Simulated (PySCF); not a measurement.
C$_{3}$H$_{7}$O$_{3}$, charge +1, singlet, geometry from GFN2-xTB; HF/6-31G, IEF-PCM(water) (PySCF).

A correct input:

Input for PySCF:
```python
from pyscf import gto, scf, solvent

mol = gto.M(
    atom='''
C     2.43585417    0.25820039   -0.30187887
O     1.06923049   -0.07999695   -0.64736465
C     0.15989273    0.05261656    0.22457531
O     0.01849444    0.43871794    1.31064734
O    -1.12080091   -0.53795150   -0.47714864
C    -2.39916201   -0.13617669    0.07708699
H     2.48167924    0.75994961    0.66350203
H     3.00919852   -0.66826957   -0.27987215
H     2.80800655    0.90597268   -1.09420875
H    -1.09012085   -0.44881684   -1.45238270
H    -2.29283014   -0.11441944    1.16188248
H    -2.70200913    0.84609141   -0.28379641
H    -3.12882563   -0.89450545   -0.20289748
''',
    basis='6-31g',
    charge=1,
    verbose=4,
)

mf = scf.RHF(mol)
mf = mf.PCM()
mf.with_solvent.method = 'IEF-PCM'
mf.with_solvent.eps = 78.3553
mf.kernel()
```

It converges to -341.90616 Eh.

Edit:
```diff
 mf.with_solvent.method = 'IEF-PCM'
-mf.with_solvent.eps = 78.3553
+mf.with_solvent.eps = 'water'
 mf.kernel()
```

Q: What does the program do after this edit?

A: Eps was given the solvent's name. The program stops before any SCF cycle: `TypeError: unsupported operand type(s) for -: 'str' and 'float'`.

Edit:
```diff
 mf.with_solvent.method = 'IEF-PCM'
-mf.with_solvent.eps = 78.3553
+mf.with_solvent.eps = 1.78
 mf.kernel()
```

Q: What happens when this is run?

A: The optical dielectric constant of water was typed for the static one. The run ends without an error, but with the wrong result: -341.84834 Eh against -341.90616 Eh for the correct input (36.28 kcal/mol).
